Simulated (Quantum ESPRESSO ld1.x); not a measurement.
The numbers below are computed, except where a source is named.
All-electron atom: U3+ in [Rn] 5f2.5 7s0.5 (fractional occupations, a model configuration). Code: ld1.x of Quantum ESPRESSO 7.5. Model: Dirac Kohn-Sham, LDA (Slater exchange, Perdew-Zunger correlation), spin-unpolarised, spherical densities, point nucleus; open shells are shared between the two j in proportion to 2j + 1.

Radial electron density D(r) = 4 pi r^2 rho(r):

```
   r/bohr * D(r) (the largest magnitude, 178, reaches the edge; | marks zero)
 0.001185 |        *
 0.001391 |          *
 0.001619 |            *
   0.0019 |               *
 0.002212 |                  *
 0.002596 |                     *
 0.003022 |                        *
 0.003547 |                            *
 0.004129 |                                *
 0.004845 |                                    *
  0.00564 |                                       *
 0.006619 |                                         *
 0.007706 |                                           *
 0.009043 |                                           *
  0.01053 |                                          *
  0.01235 |                                         *
  0.01438 |                                       *
  0.01674 |                                      *
  0.01965 |                                      *
  0.02287 |                                        *
  0.02684 |                                            *
  0.03125 |                                                 *
  0.03667 |                                                     *
  0.04269 |                                                      *
   0.0501 |                                                    *
  0.05832 |                                                *
  0.06844 |                                            *
  0.07968 |                                            *
   0.0935 |                                                *
   0.1088 |                                                    *
   0.1277 |                                                   *
   0.1487 |                                             *
   0.1745 |                                    *
   0.2032 |                                *
   0.2384 |                                  *
   0.2775 |                                     *
   0.3257 |                                    *
   0.3792 |                            *
   0.4414 |                    *
    0.518 |              *
    0.603 |            *
   0.7077 |          *
   0.8238 |         *
   0.9668 |      *
    1.125 |    *
    1.321 |   *
    1.538 |  *
    1.804 | *
    2.101 |*
    2.465 |*
     2.87 *
    3.368 *
     3.92 *
    4.601 *
    5.356 *
    6.285 *
    7.317 *
```

D(r) has 4 maxima, at r = 0.00883, 0.0420, 0.118, 0.291 bohr, and minima at 0.0180, 0.0741, 0.208 bohr, inside which lie 2.06, 10.88, 30.10 electrons.

Run time: the run behind this took 1.3 s of wall time on one thread (processor not recorded).
